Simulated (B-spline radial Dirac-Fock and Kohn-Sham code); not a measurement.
U⁺: scattering cross sections and density moments

System: U⁺, [Rn] 5f3 7s2.

These are calculated numbers from a B-spline atomic structure program; the model is relativistic Hartree-Fock (Dirac-Fock) wave functions, averaged over the configuration.

- Sum of ⟨r⟩: 54.79 bohr
- Sum of ⟨r²⟩: 86.66 bohr²
- Sum of ⟨1/r⟩: 786.15 per bohr
- Langevin diamagnetic susceptibility: -68.6 × 10⁻⁶ cm³/mol
- Lamb shielding (α²/3)Σ⟨1/r⟩: 13950 ppm

Coherent scattering is the Thomson cross section weighted by f₀², without anomalous dispersion; incoherent scattering is Klein-Nishina weighted by S. The Lamb formula is the non-relativistic shielding expression. Electron correlation is left out.

```
hν (keV)  coherent (b)  incoherent (b)  incoherent per electron (b)
       1          5286           1.445                       0.0159
       5          3489           9.663                        0.106
  8.0478          2581           14.31                        0.157
 17.4793          1246           23.89                        0.263
      20          1062           25.57                        0.281
      50         303.5           35.23                        0.387
     100         99.51           37.17                        0.408
     500         5.536           25.55                        0.281
```

Incoherent scattering overtakes coherent scattering between 100 and 500 keV.
